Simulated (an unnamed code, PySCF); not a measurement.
H3AsF2Si (SMILES F[SiH](F)[AsH2]), singlet, at a GFN2-xTB geometry, with bond 5-1 at 1.8 times its length. Base run: CASSCF(6,5)/STO-3G (PySCF).

Input for PySCF:
```python
from pyscf import gto, scf, mcscf
import numpy

mol = gto.M(
    atom='''
Si   -0.930746   -0.047939    0.503909
F    -1.612738    1.331836    0.044548
F    -1.731821   -1.102310   -0.405199
As    1.250443   -0.021578   -0.217325
H    -1.831545   -0.450856    2.923296
H     1.603350   -1.246231    0.579894
H     1.694674    0.835495    0.934939
''',
    basis='sto-3g',
    charge=0,
    spin=0,
    verbose=4,
)

mf = scf.RHF(mol)
mf.kernel()
mc = mcscf.CASSCF(mf, 5, 6)
mc.fix_spin_(ss=0.0)
mc.kernel()
occ = numpy.linalg.eigvalsh(mc.fcisolver.make_rdm1(mc.ci, mc.ncas, mc.nelecas))[::-1]
ss = mc.fcisolver.spin_square(mc.ci, mc.ncas, mc.nelecas)[0]
print('natural occupations', occ.round(4), ' <S^2>', round(ss, 4))
```

Programs used: unnamed code, PySCF; a row that names a program was run with it.

Variants of this job, named by their change:

```csv
change,ΔE vs base (mEh),natural occupations,<S^2> of the state
base,0.000,2.00 1.97 1.57 0.43 0.03,0.00
orbitals = fixed (CASCI); correction = SC-NEVPT2,-78.853,2.00 1.99 1.61 0.39 0.01,0.00
"active space = 4 electrons, 3 orbitals",18.314,2.00 1.57 0.43,0.00
conv_tol = 1e-5,0.029,2.00 1.97 1.57 0.43 0.03,0.00
orbitals = fixed (CASCI),[?],2.00 1.99 1.61 0.39 0.01,0.00
"code = unnamed; correction = SC-NEVPT2, all electrons",-79.304,-,-
correction = SC-NEVPT2,-79.330,2.00 1.97 1.57 0.43 0.03,0.00
state_average = 2 states,[?],-,-
"active space = 6 electrons, 7 orbitals",[?],[?],0.00
"active space = 2 electrons, 3 orbitals",18.625,1.57 0.43 0.00,0.00
"active space = 2 electrons, 2 orbitals",18.660,1.57 0.43,0.00
```

Q: What belongs in the gaps?

A: 
- orbitals = fixed (CASCI), ΔE vs base (mEh): 28.296
- state_average = 2 states, ΔE vs base (mEh): 7.442
- active space = 6 electrons, 7 orbitals, ΔE vs base (mEh): -12.116
- active space = 6 electrons, 7 orbitals, natural occupations: 1.98 1.97 1.57 0.43 0.03 0.02 0.00

Active orbitals are taken around the Fermi level unless the row says otherwise; CASSCF can end in different local minima, and two programs can end on different orbitals. State-averaged rows give the lowest state.

The unnamed code warned in this series: other orbitals give a lower active-space energy.
